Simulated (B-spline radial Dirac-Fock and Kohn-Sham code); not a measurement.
## Compton profile of Bh⁶⁹⁺

System: Bh⁶⁹⁺ in the configuration 1s2 2s2 2p6 3s2 3p6 3d10 4s2 4p6 4d2 (predicted ground configuration).

Input of the calculation (task.json; shells as n, l, electrons):

```json
{"items": [{
  "Z": 107,
  "q": 69,
  "cfg": [[1, 0, 2], [2, 0, 2], [2, 1, 6], [3, 0, 2], [3, 1, 6], [3, 2, 10], [4, 0, 2], [4, 1, 6], [4, 2, 2]],
  "A": 270,
  "rrms": 5.9733,
  "do": ["scatter"],
  "s": [0.0, 0.05, 0.1, 0.15, 0.2, 0.25, 0.3, 0.35, 0.4, 0.45, 0.5, 0.6, 0.7, 0.8, 0.9, 1.0, 1.1, 1.2, 1.4, 1.6, 1.8, 2.0, 2.5, 3.0, 3.5, 4.0, 5.0, 6.0],
  "pz": [0, 0.1, 0.2, 0.3, 0.4, 0.5, 0.6, 0.8, 1.0, 1.2, 1.4, 1.6, 1.8, 2.0, 2.5, 3.0, 4.0, 5.0, 7.0, 10.0, 15.0, 20.0, 30.0, 40.0, 60.0, 100.0],
  "hv_scatter": [1000, 5000, 17479.3, 30000, 50000, 200000, 500000, 1000000]
}]}
```

Run with: `python xray_run.py task.json out`

Calculated with a B-spline atomic structure program, using the impulse approximation on Dirac-Fock densities. pz is in atomic units of momentum; subshell profiles are per electron, for a selection of subshells; open shells are spread over both j values by their weights.

```
 pz   J total   J 3s1/2   J 3d3/2   J 3d5/2   J 4d5/2
  0     1.139    0.0452    0.0195    0.0204    0.0403
0.6     1.137    0.0450    0.0195    0.0204    0.0403
0.8     1.135    0.0449    0.0195    0.0204    0.0403
  1     1.133    0.0447    0.0195    0.0204    0.0403
1.2     1.130    0.0445    0.0195    0.0204    0.0403
1.4     1.126    0.0443    0.0195    0.0204    0.0403
1.6     1.122    0.0440    0.0195    0.0204    0.0403
1.8     1.118    0.0437    0.0195    0.0204    0.0403
  2     1.113    0.0434    0.0195    0.0204    0.0403
2.5     1.097    0.0424    0.0195    0.0204    0.0403
  3     1.078    0.0413    0.0195    0.0204    0.0403
  4     1.030    0.0385    0.0195    0.0204    0.0400
  5    0.9702    0.0352    0.0195    0.0204    0.0393
  7    0.8293    0.0278    0.0194    0.0203    0.0355
 10    0.6337    0.0171    0.0190    0.0198    0.0236
 15    0.4374   0.00640    0.0169    0.0172   0.00629
 20    0.3072   0.00367    0.0129    0.0128   0.00276
 30    0.1455   0.00318   0.00542   0.00493   0.00206
 40   0.07699   0.00158   0.00186   0.00155  0.000790
 60   0.02767  0.000192  0.000222  0.000157  8.40e-05
100  0.007232  9.92e-05  7.63e-06  3.94e-06  2.04e-06
```

J(0) = 1.139. The 4p3/2 subshell gives the largest part, 19 %.

Mean momentum ⟨p⟩ by subshell (a.u.): 1s1/2 155, 2s1/2 54.9, 2p1/2 70.1, 2p3/2 49.6, 3s1/2 26.6, 3p1/2 31.5, 3p3/2 25.5, 3d3/2 30.4, 3d5/2 28.9, 4s1/2 16.0, 4p1/2 17.9, 4p3/2 15.7, 4d3/2 17.8, 4d5/2 17.2.
